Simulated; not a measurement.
## Nudged elastic band run: CH6AlNO

The input (input.yaml):

```yaml
crystal:
  periodic: [false, false, false]
  atoms:
    - { symbol: O, position_ang: [0.083407, -0.013399, -2.11315] }
    - { symbol: C, position_ang: [0.629593, -0.417882, -0.840168] }
    - { symbol: "N", position_ang: [-0.361279, -0.483712, 0.206931] }
    - { symbol: Al, position_ang: [-0.433873, 0.506093, 1.712253] }
    - { symbol: H, position_ang: [-0.344533, 0.858336, -2.017027] }
    - { symbol: H, position_ang: [1.06861, -1.396931, -1.049739] }
    - { symbol: H, position_ang: [1.428125, 0.26377, -0.518116] }
    - { symbol: H, position_ang: [-1.073632, -1.18072, 0.015048] }
    - { symbol: H, position_ang: [-1.641807, 0.215309, 2.723727] }
    - { symbol: H, position_ang: [0.728487, 1.597836, 1.883242] }
basis:
  gaussian: { orbitals: "6-31G" }
hamiltonian:
  xc: pbe0
neb:
  order_check: false
  images: 5
  f_tol: 0.05
  max_iterations: 60
  final_atoms:
    - { symbol: O, position_ang: [0.66023227, -1.1799209, -1.37793046] }
    - { symbol: C, position_ang: [0.52621829, 0.20085108, -0.95332614] }
    - { symbol: "N", position_ang: [-0.50959939, 0.41439302, 0.02558333] }
    - { symbol: Al, position_ang: [-0.33692715, 0.08308886, 1.79317161] }
    - { symbol: H, position_ang: [-0.17824843, -1.48539385, -1.77261227] }
    - { symbol: H, position_ang: [1.50395333, 0.42854566, -0.52730593] }
    - { symbol: H, position_ang: [0.36103885, 0.84924765, -1.824969] }
    - { symbol: H, position_ang: [-1.40878446, 0.6677099, -0.36689589] }
    - { symbol: H, position_ang: [-1.67256875, 0.2009964, 2.67487662] }
    - { symbol: H, position_ang: [1.13778345, -0.23081782, 2.33240912] }
  initial_path:
    images:
      - { positions_ang: [[0.083407, -0.013399, -2.11315], [0.629593, -0.417882, -0.840168], [-0.361279, -0.483712, 0.206931], [-0.433873, 0.506093, 1.712253], [-0.344533, 0.858336, -2.017027], [1.06861, -1.396931, -1.049739], [1.428125, 0.26377, -0.518116], [-1.073632, -1.18072, 0.015048], [-1.641807, 0.215309, 2.723727], [0.728487, 1.597836, 1.883242]] }
      - { positions_ang: [[0.14495766, 0.2589971, -1.79047075], [0.56388931, -0.45123225, -0.87690421], [-0.17557441, -0.61476172, 0.28960981], [-0.5030578, 0.53160454, 1.60562716], [0.15550357, 0.99961476, -1.68902522], [0.6106366, -1.27317974, -1.22709537], [1.43741704, -0.11529283, -0.78553235], [-0.82909859, -1.35101215, 0.17141089], [-1.4335458, 0.2696044, 2.81900277], [0.11197041, 1.69435789, 1.48637827]] }
      - { positions_ang: [[0.20650833, 0.53139321, -1.46779151], [0.49818562, -0.48458251, -0.91364042], [0.01013018, -0.74581144, 0.37228862], [-0.5722426, 0.55711608, 1.49900132], [0.65554013, 1.14089353, -1.36102344], [0.1526632, -1.14942848, -1.40445175], [1.44670908, -0.49435566, -1.0529487], [-0.58456518, -1.5213043, 0.32777379], [-1.22528459, 0.3238998, 2.91427853], [-0.50454618, 1.79087977, 1.08951455]] }
      - { positions_ang: [[0.26805899, 0.80378931, -1.14511226], [0.43248193, -0.51793276, -0.95037663], [0.19583477, -0.87686117, 0.45496744], [-0.64142739, 0.58262763, 1.39237549], [1.1555767, 1.28217229, -1.03302167], [-0.3053102, -1.02567722, -1.58180812], [1.45600111, -0.8734185, -1.32036504], [-0.34003176, -1.69159645, 0.48413668], [-1.01702339, 0.3781952, 3.0095543], [-1.12106276, 1.88740166, 0.69265082]] }
      - { positions_ang: [[0.39878342, 0.14255257, -1.22271833], [0.46372738, -0.27833815, -0.9513598], [-0.03930995, -0.4464431, 0.3118394], [-0.53992731, 0.41611471, 1.5259742], [0.71096832, 0.35965024, -1.27955187], [0.29777765, -0.54093626, -1.23030739], [1.09101369, -0.29919645, -1.48856636], [-0.69628266, -0.905161, 0.20045915], [-1.23553851, 0.31912893, 2.89799507], [-0.36811403, 1.1813285, 1.23923692]] }
      - { positions_ang: [[0.52950784, -0.51868416, -1.30032439], [0.49497284, -0.03874353, -0.95234297], [-0.27445467, -0.01602504, 0.16871137], [-0.43842723, 0.24960178, 1.6595729], [0.26635995, -0.5628718, -1.52608207], [0.90086549, -0.0561953, -0.87880666], [0.72602627, 0.2750256, -1.65676768], [-1.05253356, -0.11872555, -0.08321837], [-1.45405363, 0.26006267, 2.78643585], [0.38483471, 0.47525534, 1.78582302]] }
      - { positions_ang: [[0.66023227, -1.1799209, -1.37793046], [0.52621829, 0.20085108, -0.95332614], [-0.50959939, 0.41439302, 0.02558333], [-0.33692715, 0.08308886, 1.79317161], [-0.17824843, -1.48539385, -1.77261227], [1.50395333, 0.42854566, -0.52730593], [0.36103885, 0.84924765, -1.824969], [-1.40878446, 0.6677099, -0.36689589], [-1.67256875, 0.2009964, 2.67487662], [1.13778345, -0.23081782, 2.33240912]] }
```

Command:

```bash
$ dft run input.yaml --threads 1 --pin off --max-ram 2048MiB --backend cpu --events-out ev --progress --plain --runs-dir out
```

Output, in part (warnings, iteration lines, the closing report on the highest movable image, with atoms numbered from 0):

```
NEB end point (image 0): max|allowed force component| = 2.646e-3 eV/Å (the criterion of neb.relax_end_points is 1.000e-2)
NEB end point (image 6): max|allowed force component| = 7.062e-3 eV/Å (the criterion of neb.relax_end_points is 1.000e-2)
NEB iter   1: max|band force component| = 7.193e2 eV/Å  barrier→ = 320.1678 eV  barrier← = 320.1266 eV  Δτ_max = 0.1998 Å  (195 SCF iters)
NEB iter   2: max|band force component| = 3.228e2 eV/Å  barrier→ = 159.3995 eV  barrier← = 159.3583 eV  Δτ_max = 0.2000 Å  (170 SCF iters)
NEB iter   3: max|band force component| = 2.070e2 eV/Å  barrier→ = 94.3728 eV  barrier← = 94.3316 eV  Δτ_max = 0.1966 Å  (147 SCF iters)
NEB iter   4: max|band force component| = 1.181e2 eV/Å  barrier→ = 52.8780 eV  barrier← = 52.8368 eV  Δτ_max = 0.1944 Å  (142 SCF iters)
NEB iter   5: max|band force component| = 6.943e1 eV/Å  barrier→ = 30.2047 eV  barrier← = 30.1635 eV  Δτ_max = 0.1943 Å  (144 SCF iters)
NEB iter   6: max|band force component| = 3.799e1 eV/Å  barrier→ = 17.3333 eV  barrier← = 17.2921 eV  Δτ_max = 0.1946 Å  (147 SCF iters)
NEB iter   7: max|band force component| = 1.434e1 eV/Å  barrier→ = 9.4091 eV  barrier← = 9.3679 eV  Δτ_max = 0.1934 Å  (148 SCF iters)
NEB iter   8: max|band force component| = 9.337e0 eV/Å  barrier→ = 9.2402 eV  barrier← = 9.1990 eV  Δτ_max = 0.1000 Å  (147 SCF iters)
NEB iter   9: max|band force component| = 5.309e0 eV/Å  barrier→ = 6.7698 eV  barrier← = 6.7286 eV  Δτ_max = 0.2000 Å  (137 SCF iters)
NEB iter  10: max|band force component| = 3.422e0 eV/Å  barrier→ = 3.8926 eV  barrier← = 3.8514 eV  Δτ_max = 0.2000 Å  (142 SCF iters)
NEB iter  11: max|band force component| = 3.163e0 eV/Å  barrier→ = 2.1085 eV  barrier← = 2.0673 eV  Δτ_max = 0.2000 Å  (136 SCF iters)
NEB iter  12: max|band force component| = 2.016e0 eV/Å  barrier→ = 1.1857 eV  barrier← = 1.1445 eV  Δτ_max = 0.1989 Å  (136 SCF iters)
NEB iter  13: max|band force component| = 1.222e0 eV/Å  barrier→ = 0.4931 eV  barrier← = 0.4519 eV  Δτ_max = 0.1985 Å  (137 SCF iters)
NEB iter  14: max|band force component| = 2.588e0 eV/Å  barrier→ = 0.5631 eV  barrier← = 0.5219 eV  Δτ_max = 0.0991 Å  (136 SCF iters)
NEB iter  15: max|band force component| = 9.626e-1 eV/Å  barrier→ = 0.3335 eV  barrier← = 0.2923 eV  Δτ_max = 0.1811 Å  (135 SCF iters)
NEB iter  16: max|band force component| = 3.858e-1 eV/Å  barrier→ = 0.2364 eV  barrier← = 0.1952 eV  CI = image 4  Δτ_max = 0.1735 Å  (132 SCF iters)
NEB iter  17: max|band force component| = 4.333e-1 eV/Å  barrier→ = 0.2131 eV  barrier← = 0.1719 eV  CI = image 4  Δτ_max = 0.0870 Å  (137 SCF iters)
NEB iter  18: max|band force component| = 3.461e-1 eV/Å  barrier→ = 0.1925 eV  barrier← = 0.1513 eV  CI = image 4  Δτ_max = 0.0869 Å  (127 SCF iters)
NEB iter  19: max|band force component| = 2.561e-1 eV/Å  barrier→ = 0.1716 eV  barrier← = 0.1304 eV  CI = image 4  Δτ_max = 0.0873 Å  (133 SCF iters)
NEB iter  20: max|band force component| = 7.173e-1 eV/Å  barrier→ = 0.1614 eV  barrier← = 0.1202 eV  CI = image 3  Δτ_max = 0.1768 Å  (123 SCF iters)
NEB iter  21: max|band force component| = 1.834e-1 eV/Å  barrier→ = 0.1616 eV  barrier← = 0.1204 eV  CI = image 3  Δτ_max = 0.1993 Å  (135 SCF iters)
NEB iter  22: max|band force component| = 4.772e-1 eV/Å  barrier→ = 0.1847 eV  barrier← = 0.1435 eV  CI = image 4  Δτ_max = 0.1000 Å  (135 SCF iters)
NEB iter  23: max|band force component| = 1.421e-1 eV/Å  barrier→ = 0.1627 eV  barrier← = 0.1215 eV  CI = image 3  Δτ_max = 0.1994 Å  (139 SCF iters)
NEB iter  24: max|band force component| = 2.040e-1 eV/Å  barrier→ = 0.1652 eV  barrier← = 0.1240 eV  CI = image 3  Δτ_max = 0.0684 Å  (135 SCF iters)
NEB iter  25: max|band force component| = 9.827e-2 eV/Å  barrier→ = 0.1646 eV  barrier← = 0.1234 eV  CI = image 3  Δτ_max = 0.0205 Å  (135 SCF iters)
NEB iter  26: max|band force component| = 6.548e-2 eV/Å  barrier→ = 0.1641 eV  barrier← = 0.1229 eV  CI = image 3  Δτ_max = 0.0097 Å  (125 SCF iters)
NEB iter  27: max|band force component| = 2.953e-2 eV/Å  barrier→ = 0.1641 eV  barrier← = 0.1228 eV  CI = image 3  Δτ_max = 0.0000 Å  (233 SCF iters)
Total energy: -11257.83187912 eV, -413.7176907250 hartree
Atom 0 at     0.035283     0.701463    -1.526033 Å, force    -0.005992     0.001824    -0.005487 eV/Å
Atom 1 at     0.420726    -0.571210    -0.978180 Å, force     0.002781    -0.009886    -0.001488 eV/Å
Atom 2 at    -0.075171    -0.726897     0.375217 Å, force    -0.005207    -0.004232    -0.008155 eV/Å
Atom 3 at    -0.618481     0.600685     1.466195 Å, force     0.003375     0.004141     0.005452 eV/Å
Atom 4 at     0.662205     1.397757    -1.260120 Å, force     0.006448     0.013549     0.002533 eV/Å
Atom 5 at    -0.025677    -1.320176    -1.638838 Å, force    -0.001619    -0.004731     0.002185 eV/Å
Atom 6 at     1.515727    -0.678626    -1.026339 Å, force     0.004953     0.000655    -0.002560 eV/Å
Atom 7 at    -0.236770    -1.692726     0.637010 Å, force    -0.001734     0.000424     0.007515 eV/Å
Atom 8 at    -1.364391     0.112815     2.801126 Å, force    -0.000639    -0.001366    -0.000746 eV/Å
Atom 9 at    -0.230354     2.125617     1.152963 Å, force    -0.002368    -0.000378     0.000750 eV/Å
Dipole moment:     0.334299    -0.241192     0.018365 e Å
```

The run converged. A vibrational analysis at the climbing image gives one clearly imaginary mode, 52i cm⁻¹: a first-order saddle point. Limits of this set-up: no polarisation functions.

Final band (atoms are numbered from 1 in the order of the input):

```csv
image,path coordinate (Å),energy (kJ/mol),dihedral O1–C2–N3–Al4 (°)
0,0.00,0.0,-117
1,1.04,5.7,-85
2,2.07,13.7,-52
3,3.11,15.8,-19
4,4.39,14.9,16
5,5.66,9.8,48
6,6.93,4.0,80
```

Time of the run: 6.9 min on 1 thread of Intel(R) Xeon(R) Processor @ 2.70GHz (shared host), peak memory 0.13 GiB.
